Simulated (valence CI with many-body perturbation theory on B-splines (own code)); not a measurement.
## Pa⁴¹⁺: calculated level list

Method: relativistic CI+MBPT: four valence electrons over a frozen Dirac-Fock core [Kr] 4d10, radial functions for each j: 8 s, 8 p, 9 d, 9 f, 6 g, 3 h, 2 i, with the one-electron correlation potential Σ1 (screened to all orders), the two-electron term Σ2, the three-electron term Σ3, Breit, model QED; selected single and double excitations, second order for the rest, scaled by the run's own slope (own B-spline code, finite nucleus).

No measured spectrum was set against this ion. As an estimate, large intervals hold to a few tenths of a per cent, small ones and those within an open d or f shell to about a per cent. Core correlation moves these levels by up to 8300 cm⁻¹, and in measured spectra 5 to 20 % of such shifts remained as error; rates that hang on mixing are uncertain with them. Only levels of the ground parity were solved; by the run's estimate the other parity begins above the list, which can be wrong where configurations are misplaced.

Levels 1 to 45 of 67, with energies above the lowest level, (4f5/2^4) J=4. "Leading %" is the weight of the configuration and term that name the level; weights of strongly mixed levels are sums over their largest components and can fall short. In the jj column 3d3/2^4 stands for four electrons in 3d with j = 3/2. Lifetimes count E1, E2, E3, M1 and M2 decay at the calculated energies, and are blank where another channel may lead or the interval is too uncertain; long ones can be off by a factor of two.

```csv
No.,Configuration,Term,J,E (cm⁻¹),Leading %,Lifetime,Leading jj
1,4f⁴,⁵I,4,0,49,,4f5/2^4 (89 %)
2,4f⁴,³F,2,45009,35,29.4 s,4f5/2^4 (97 %)
3,4f⁴,⁵I,5,79675,75,48.1 μs,4f5/2^3 4f7/2 (93 %)
4,4f⁴,⁵I,4,108700,30,51.0 μs,4f5/2^3 4f7/2 (87 %)
5,4f⁴,⁵I,6,114160,44,764 μs,4f5/2^3 4f7/2 (81 %)
6,4f⁴,⁵F,1,115850,64,121 μs,4f5/2^3 4f7/2 (97 %)
7,4f⁴,³K,7,124960,37,38.9 ms,4f5/2^3 4f7/2 (90 %)
8,4f⁴,³G,3,128040,41,126 μs,4f5/2^3 4f7/2 (97 %)
9,4f⁴,⁵G,2,130970,43,113 μs,4f5/2^3 4f7/2 (96 %)
10,4f⁴,³M,8,131780,28,294 ms,4f5/2^3 4f7/2 (94 %)
11,4f⁴,³P,0,132440,55,209 ms,4f5/2^4 (93 %)
12,4f⁴,⁵G,3,135990,43,45.1 μs,4f5/2^3 4f7/2 (98 %)
13,4f⁴,³P,2,143160,30,256 μs,4f5/2^3 4f7/2 (90 %)
14,4f⁴,³G,5,159850,27,221 μs,4f5/2^3 4f7/2 (88 %)
15,4f⁴,⁵F,4,182610,30,203 μs,4f5/2^3 4f7/2 (75 %)
16,4f⁴,⁵I,6,187570,47,23.2 μs,4f5/2^2 4f7/2^2 (87 %)
17,4f⁴,⁵D,1,203860,68,79.8 μs,4f5/2^3 4f7/2 (95 %)
18,4f⁴,⁵I,7,204100,53,42.9 μs,4f5/2^2 4f7/2^2 (82 %)
19,4f⁴,⁵G,4,210600,26,116 μs,4f5/2^3 4f7/2 (70 %)
20,4f⁴,³M,8,214730,40,52.7 μs,4f5/2^2 4f7/2^2 (86 %)
21,4f⁴,³H,4,221950,30,20.2 μs,4f5/2^2 4f7/2^2 (91 %)
22,4f⁴,³H,6,223100,35,397 μs,4f5/2^3 4f7/2 (80 %)
23,4f⁴,⁵G,5,224230,36,69.8 μs,4f5/2^2 4f7/2^2 (53 %)
24,4f⁴,⁵F,2,224840,28,40.7 μs,4f5/2^2 4f7/2^2 (75 %)
25,4f⁴,³G,3,228620,34,33.7 μs,4f5/2^2 4f7/2^2 (85 %)
26,4f⁴,³I,5,229800,27,39.8 μs,4f5/2^2 4f7/2^2 (74 %)
27,4f⁴,¹D,2,230460,26,34.3 μs,4f5/2^2 4f7/2^2 (82 %)
28,4f⁴,⁵D,3,233600,28,91.0 μs,4f5/2^2 4f7/2^2 (58 %)
29,4f⁴,³P,1,238040,63,38.7 μs,4f5/2^2 4f7/2^2 (96 %)
30,4f⁴,³M,9,245330,70,60.4 μs,4f5/2^2 4f7/2^2 (100 %)
31,4f⁴,³L,8,246940,64,110 μs,4f5/2^2 4f7/2^2 (96 %)
32,4f⁴,⁵D,2,248840,30,41.7 μs,4f5/2^2 4f7/2^2 (64 %)
33,4f⁴,³F,4,250720,47,47.1 μs,4f5/2^2 4f7/2^2 (91 %)
34,4f⁴,³P,0,253050,92,117 μs,4f5/2^2 4f7/2^2 (98 %)
35,4f⁴,³H,5,254030,47,56.7 μs,4f5/2^2 4f7/2^2 (83 %)
36,4f⁴,³F,2,258100,40,26.8 μs,4f5/2^2 4f7/2^2 (92 %)
37,4f⁴,³I,6,258560,57,74.2 μs,4f5/2^2 4f7/2^2 (94 %)
38,4f⁴,³I,7,268200,46,77.3 μs,4f5/2^2 4f7/2^2 (93 %)
39,4f⁴,³F,3,272420,38,80.8 μs,4f5/2^2 4f7/2^2 (73 %)
40,4f⁴,³H,6,275100,40,66.9 μs,4f5/2^2 4f7/2^2 (76 %)
41,4f⁴,³H,4,280280,31,32.2 μs,4f5/2^2 4f7/2^2 (61 %)
42,4f⁴,³M,10,281940,57,2.10 ms,4f5/2^2 4f7/2^2 (92 %)
43,4f⁴,³H,4,289430,39,49.7 μs,4f5/2^2 4f7/2^2 (94 %)
44,4f⁴,³K,6,292030,39,63.6 μs,4f5/2^2 4f7/2^2 (83 %)
45,4f⁴,³H,5,300740,56,104 μs,4f5/2^2 4f7/2^2 (93 %)
```

Where two levels of one J and parity lie close, their mixing, g and order are uncertain.

The ionisation energy to 4f³ ⁴I°9/2 of the next ion comes out as 1905 eV (NIST: 1910 ± 100 eV (theoretical)). All 67 levels together are meant to be complete up to 360170 cm⁻¹.

Run time: the run behind this took 3.5 min of wall time on one thread of Intel Xeon at 2.3 GHz. The host was shared with other jobs, which can slow a run.
